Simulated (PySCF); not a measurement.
Input of a run on `CC(C)[SiH2]CC[SiH3]`: the job's settings, then the atoms in Å.
```
{"job": {"kind": "nmr", "xc": "PBE0", "basis": "pcSseg-1", "solvent": "dimethylsulfoxide", "pop": false}, "charge": 0, "multiplicity": 1}
C     -3.175218    -0.570676    -0.417047
C     -1.766692    -0.235446     0.070578
C     -1.787471     0.480847     1.419665
Si    -0.808111     0.753016    -1.234282
C      0.943248     1.164552    -0.652249
C      1.771172    -0.068379    -0.268387
Si     3.529269     0.342578     0.282100
H     -3.162501    -1.124242    -1.369423
H     -3.772405     0.342953    -0.574781
H     -3.715698    -1.189060     0.319509
H     -1.210346    -1.184843     0.189117
H     -0.774507     0.675523     1.806196
H     -2.320247    -0.115860     2.179491
H     -2.305710     1.452238     1.349263
H     -1.548513     2.021684    -1.541437
H     -0.727981    -0.055463    -2.496137
H      1.442794     1.733412    -1.456319
H      0.869081     1.865219     0.198634
H      1.284823    -0.630461     0.548499
H      1.834509    -0.774146    -1.116011
H      4.262577     1.050927    -0.813633
H      4.288804    -0.896032     0.641080
H      3.494631     1.242782     1.478221
```

Method: GIAO PBE0/pcSseg-1 NMR shielding, non-relativistic, IEF-PCM dimethylsulfoxide (PySCF, density fitting); geometry PBE0-D3(BJ)/def2-SVP, gas phase, not relaxed in the solvent; ε = 46.83, cavity from Bondi-type radii × 1.2.

Question: Give the output.

Answer: 
```
coarse grid: 18600 points
cycle   1  E = -778.5103346310  dE =  8.858e-02  |g| = 4.541e-01  |ddm| = 3.992e+00
cycle   2  E = -778.4898422990  dE =  2.049e-02  |g| = 5.347e-01  |ddm| = 8.772e-01
cycle   3  E = -778.5658346151  dE = -7.599e-02  |g| = 3.463e-02  |ddm| = 4.976e-01
cycle   4  E = -778.5660669355  dE = -2.323e-04  |g| = 1.690e-02  |ddm| = 4.312e-02
cycle   5  E = -778.5661327205  dE = -6.578e-05  |g| = 3.957e-03  |ddm| = 1.509e-02
cycle   6  E = -778.5661362665  dE = -3.546e-06  |g| = 3.314e-04  |ddm| = 3.526e-03
final grid: 165848 points
cycle   7  E = -778.6077417487  dE = -3.342e-05  |g| = 8.406e-03  |ddm| = 2.728e-02
cycle   8  E = -778.6077322156  dE =  9.533e-06  |g| = 1.037e-02  |ddm| = 1.615e-02
cycle   9  E = -778.6077604331  dE = -2.822e-05  |g| = 4.396e-04  |ddm| = 8.887e-03
cycle  10  E = -778.6077604658  dE = -3.274e-08  |g| = 1.819e-04  |ddm| = 4.449e-04
cycle  11  E = -778.6077604737  dE = -7.879e-09  |g| = 2.853e-05  |ddm| = 1.518e-04
cycle  12  E = -778.6077604739  dE = -1.749e-10  |g| = 5.501e-06  |ddm| = 4.049e-05
converged SCF energy = -778.6077604739

GIAO shielding tensors (ppm)
atom      isotropic    diamagn.    paramagn.     s11        s22        s33       span
  0 C      164.882     244.361     -79.479    149.831    157.129    187.687     37.856
  1 C      174.340     252.112     -77.772    163.522    178.440    181.058     17.536
  2 C      166.158     249.081     -82.923    154.876    158.022    185.576     30.700
  3 Si     371.374     882.490    -511.117    327.939    357.754    428.429    100.490
  4 C      178.409     254.507     -76.098    165.904    177.252    192.072     26.168
  5 C      181.375     252.298     -70.924    170.655    180.745    192.723     22.068
  6 Si     411.203     878.680    -467.477    378.369    384.297    470.943     92.575
  7 H       30.051      28.662       1.389     25.028     28.051     37.074     12.046
  8 H       30.434      28.408       2.026     26.474     28.430     36.397      9.923
  9 H       30.005      28.004       2.001     25.457     27.346     37.211     11.754
 10 H       30.169      35.049      -4.880     25.872     29.242     35.394      9.521
 11 H       29.988      33.125      -3.137     24.108     30.117     35.738     11.630
 12 H       30.085      30.571      -0.486     25.802     27.269     37.185     11.383
 13 H       30.551      31.109      -0.557     27.165     28.025     36.464      9.299
 14 H       27.567      31.150      -3.583     24.037     26.325     32.340      8.303
 15 H       27.448      31.304      -3.856     23.706     26.452     32.185      8.479
 16 H       30.637      31.763      -1.126     24.930     29.708     37.273     12.342
 17 H       30.463      33.699      -3.236     26.174     29.777     35.438      9.264
 18 H       30.459      34.329      -3.870     24.088     31.526     35.763     11.674
 19 H       30.619      32.222      -1.602     25.094     29.977     36.786     11.692
 20 H       27.544      27.898      -0.355     24.307     25.768     32.557      8.251
 21 H       27.290      27.685      -0.395     23.784     24.980     33.107      9.323
 22 H       27.524      28.207      -0.683     24.200     26.158     32.215      8.016
```

The cycles run first on a coarse grid and then on the final one, and are numbered through; the first dE on the final grid is taken against the last density's energy on that grid. The program numbers atoms from 0. Energies include the polarisation term of the continuum.

Question: The same input without solvent ends at -778.605712 Eh. What does the continuum change?

Answer: The energy falls by 0.002048 Eh, 5.38 kJ/mol; the polarisation term alone is -6.12 kJ/mol. HOMO -7.75 → -7.55 eV, LUMO 0.65 → 0.85 eV, dipole 0.77 → 0.98 D. The SCF took 12 cycles in the solvent and 12 in the gas phase.

Time: 73 s of wall time; peak memory 1.2 GiB. Hardware: an Intel Xeon at 2.70 GHz with one thread, no GPU, on a shared host. This is the whole shielding run at PBE0/pcSseg-1 in dimethylsulfoxide, SCF included.

Shape of the structure used: `[CH3:1][CH:2]([CH3:3])[SiH2:4][CH2:5][CH2:6][SiH3:7]`: C1–C2–Si4–C5 180°, C2–Si4–C5–C6 57°, Si4–C5–C6–Si7 179°.
